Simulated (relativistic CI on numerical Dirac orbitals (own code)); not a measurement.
# Sensitivity of the levels of Rf⁷⁷⁺ to α and to the nuclear radius

Calculated at this level of theory: Dirac-Coulomb-Breit CI, KLI orbitals optimised for each configuration, derivatives by finite differences, unscaled Slater integrals, QED left out (own radial code, finite nucleus).

Configurations in the expansion (outside the closed core [Ne]): 3s2 3p6 3d9, 3s2 3p5 3d10, 3s 3p6 3d10, 3s2 3p6 3d8 4s, 3s2 3p6 3d8 4p, 3s2 3p4 3d10 4s, 3s2 3p6 3d8 4d, 3s2 3p5 3d9 4s. Levels of other configurations are missing.

With x = (α/α₀)² − 1 an excitation energy changes as ω = ω₀ + qx; K = 2q/ω₀ is the relative enhancement. Terms are leading LS components, so labels can repeat. The field-shift factor is F = δν/δ⟨r²⟩ for the transition from the lowest level.

Lowest level 3s2 3p6 3d9 2D_5/2.

| Level | ω₀ (cm⁻¹) | q (cm⁻¹) | K | F (GHz/fm²) |
| --- | --- | --- | --- | --- |
| 3s2 3p6 3d9 2D_3/2 | 2716243 | 2.824e+06 | 2.08 | 441 |
| 3s2 3p5 3d10 2P°_3/2 | 7691050 | 3.305e+06 | 0.86 | 862 |
| 3s2 3p5 3d10 2P°_1/2 | 22200267 | 2.656e+07 | 2.39 | -23700 |
| 3s 3p6 3d10 2S_1/2 | 25744857 | 2.763e+07 | 2.15 | -146000 |
| 3s2 3p6 3d8 4s 4F_9/2 | 28467914 | -1.077e+07 | -0.756 | 54900 |
| 3s2 3p6 3d8 4s 2F_7/2 | 28511398 | -1.075e+07 | -0.754 | 54800 |
| 3s2 3p6 3d8 4s 2D_5/2 | 28598162 | -1.074e+07 | -0.751 | 54900 |
| 3s2 3p6 3d8 4s 2D_3/2 | 28621424 | -1.073e+07 | -0.75 | 54900 |
| 3s2 3p6 3d8 4s 2S_1/2 | 28879112 | -1.07e+07 | -0.741 | 54900 |
| 3s2 3p6 3d8 4p 4D°_7/2 | 29946557 | -1.031e+07 | -0.688 | 11100 |
| 3s2 3p6 3d8 4p 2G°_9/2 | 29964074 | -1.031e+07 | -0.688 | 11000 |
| 3s2 3p6 3d8 4p 2P°_3/2 | 30075030 | -1.029e+07 | -0.684 | 11100 |
| 3s2 3p6 3d8 4p 2F°_5/2 | 30084635 | -1.029e+07 | -0.684 | 11000 |

At this charge energies of transitions that change n are usually good to better than 1 %, and those within a shell (Δn = 0) to a few per cent.
